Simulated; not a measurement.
Consider the isomerisation: `[SiH3][CH2][Ga]1[CH2][NH]1` → `C[N]1C[SiH2][GaH]1`.

Computed with an electronic-structure code on PBE0-D4/def2-TZVP structures; ΔE is electronic, products minus reactants. CBS: MP2 limit from def2 TZ/QZ plus the TZ coupled-cluster correction, frozen cores. Functionals use def2-TZVPP. B3LYP here is the variant with VWN-RPA as its local correlation; programs differ in this. For Ga outer-core shells are correlated without core-valence functions, which leaves a few kJ/mol of doubt a bond. Scalar relativity is left out up to krypton. One conformer a species, not always the lowest.

```json
{"level": "PBE-D4", "ΔE (kJ/mol)": "-108.8", "difference from CCSD(T)/CBS": "-17.8"}
{"level": "r2SCAN-D4", "ΔE (kJ/mol)": "-101.8", "difference from CCSD(T)/CBS": "-10.8"}
{"level": "PBE0-D4", "ΔE (kJ/mol)": "-109.8", "difference from CCSD(T)/CBS": "-18.8"}
{"level": "B3LYP-D4", "ΔE (kJ/mol)": "-105.3", "difference from CCSD(T)/CBS": "-14.3"}
{"level": "ωB97M-V", "ΔE (kJ/mol)": "-99.7", "difference from CCSD(T)/CBS": "-8.7"}
{"level": "PBE", "ΔE (kJ/mol)": "-104.6", "difference from CCSD(T)/CBS": "-13.6"}
{"level": "r2SCAN", "ΔE (kJ/mol)": "-100.9", "difference from CCSD(T)/CBS": "-9.9"}
{"level": "PBE0", "ΔE (kJ/mol)": "-106.3", "difference from CCSD(T)/CBS": "-15.3"}
{"level": "HF/def2-TZVPP", "ΔE (kJ/mol)": "-100.9", "difference from CCSD(T)/CBS": "-9.9"}
{"level": "CCSD/def2-TZVPP", "ΔE (kJ/mol)": "-96.9", "difference from CCSD(T)/CBS": "-5.9"}
{"level": "CCSD(T)/def2-TZVPP", "ΔE (kJ/mol)": "-97.1", "difference from CCSD(T)/CBS": "-6.1"}
{"level": "HF/def2-QZVPP", "ΔE (kJ/mol)": "-100.5", "difference from CCSD(T)/CBS": "-9.5"}
{"level": "MP2/def2-QZVPP", "ΔE (kJ/mol)": "-86.9", "difference from CCSD(T)/CBS": "4.1"}
{"level": "SCS-MP2/def2-QZVPP", "ΔE (kJ/mol)": "-88.4", "difference from CCSD(T)/CBS": "2.6"}
{"level": "HF/CBS(def2)", "ΔE (kJ/mol)": "-100.5", "difference from CCSD(T)/CBS": "-9.5"}
{"level": "CCSD/CBS(def2)", "ΔE (kJ/mol)": "-90.9", "difference from CCSD(T)/CBS": "0.1"}
{"level": "CCSD(T)/CBS", "ΔE (kJ/mol)": "-91.0", "difference from CCSD(T)/CBS": "0"}
```

Largest T1 diagnostic among the species: 0.017.

In def2-TZVPP, CCSD(T) changes the Hartree–Fock value by +3.8 kJ/mol (the triples alone add −0.1 kJ/mol) and MP2 changes it by +10.4 kJ/mol. The D4 term adds −6.9 kJ/mol with B3LYP and −3.6 kJ/mol with PBE0; it sums over pairs of atoms, weighted by their polarisabilities, and B3LYP, whose exchange is more repulsive, gets the larger term.

CCSD(T)/CBS has its own doubt, a few kJ/mol and more with outer-core shells, so smaller differences from it don't rank the levels.

Wall-clock times of runs on species here (13 atoms): PBE-D4/def2-TZVPP single point (2 runs), 2 to 3 s each; PBE0-D4/def2-TZVPP single point (2 runs), 1.7 to 3.9 s each; wB97M-V/def2-TZVPP single point (2 runs), 3.6 to 4.3 s each; B3LYP-D4/def2-TZVPP single point (2 runs), 1.9 to 6.5 s each; MP2/def2-QZVPP single point (2 runs), 5.5 s each; PBE0-D4/def2-TZVP relaxation (2 runs), 8 to 70 s each. They ran on one NVIDIA H100 GPU, with 2 threads of AMD EPYC 7R13. The hosts and some GPUs were shared, so the times are rough. The program was a development build.
